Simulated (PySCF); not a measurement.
Electric field gradients and quadrupole coupling constants

C4H13NSi2.
Cartesian coordinates in Å at the PBE0-D3(BJ)/def2-SVP level; atoms count from 1:
```xyz
20
C4H13NSi2 angstrom
Si     3.5120    0.8695    0.0503
Si     2.0177   -0.9396   -0.0188
N      0.4018   -0.3158   -0.0918
C     -0.7616   -1.0868   -0.4800
C     -1.7858   -0.0232   -0.9064
C     -1.3337    1.2652   -0.1864
C     -0.0920    0.8466    0.6150
H      3.1948    1.8460   -1.0389
H      3.4329    1.5871    1.3619
H      4.9168    0.3872   -0.1317
H      2.2391   -1.7673   -1.2464
H      2.3127   -1.8365    1.1559
H     -0.5154   -1.7980   -1.2844
H     -1.1627   -1.6802    0.3691
H     -1.7586    0.1162   -1.9967
H     -2.8110   -0.3208   -0.6416
H     -2.1135    1.6866    0.4646
H     -1.0664    2.0403   -0.9192
H     -0.3781    0.6043    1.6606
H      0.6708    1.6408    0.6675
```

Field gradients from the PBE0/pcSseg-1 density (PySCF, non-relativistic), principal values in atomic units, ordered |Vxx| ≤ |Vyy| ≤ |Vzz|:

```json
{"atom": "N3", "Vxx": "0.3920", "Vyy": "0.7363", "Vzz": "-1.1283"}
```

Problem. Find the asymmetry η = (Vxx − Vyy)/Vzz and the couplings χ = eQV/h (234.96 MHz × Q in barn × V in au), with Q(14N) = 0.02044 b.

Solution. 
```csv
atom,environment,nucleus,η,χzz (MHz),χxx (MHz),χyy (MHz)
N3,silicon-bound nitrogen,14N,0.31,-5.42,1.88,3.54
```

The tensor is traceless: Vxx + Vyy + Vzz = 0.

Problem. What is Vzz at N3 in SI units (1 au = 9.71736 × 10²¹ V/m²)?

Solution. -1.1283 au = -10.964 × 10²¹ V/m².

Problem. And the gradient at the other heavy atoms, for which no coupling is worked out here?

Solution. 
```tsv
atom	environment	Vzz (au)	η
Si1	SiH3 silicon	-0.057	0.25
Si2	SiH2 silicon	0.206	0.27
C4	sp3 carbon bound to nitrogen	0.226	0.22
C5	ring CH2 carbon	0.077	0.88
C6	ring CH2 carbon	0.076	0.88
C7	sp3 carbon bound to nitrogen	0.222	0.17
```

Problem. What couplings would deuterons (Q(2H) = 0.00286 b) have in place of the hydrogens, at this geometry?

Solution. 
```tsv
atom	bonded to	bond length (Å)	Vzz (au)	η	χzz (kHz)
H8	Si1	1.497	0.1413	0.02	95
H9	Si1	1.497	0.1409	0.01	95
H10	Si1	1.496	0.1413	0.01	95
H11	Si2	1.497	0.1388	0.05	93
H12	Si2	1.507	0.1315	0.03	88
H13	C4	1.102	0.2841	0.05	191
H14	C4	1.111	0.2684	0.03	180
H15	C5	1.100	0.2909	0.02	196
H16	C5	1.100	0.2916	0.01	196
H17	C6	1.100	0.2916	0.01	196
H18	C6	1.100	0.2906	0.02	195
H19	C7	1.111	0.2683	0.03	180
H20	C7	1.102	0.2837	0.06	191
```

Isolated species at its PBE0-D3(BJ)/def2-SVP geometry (one conformer only). The small basis limits the accuracy of the gradients.

Run time: the PBE0/pcSseg-1 NMR shielding run behind this (20 atoms in its input) needed 31 s of wall time on one thread (processor not recorded).
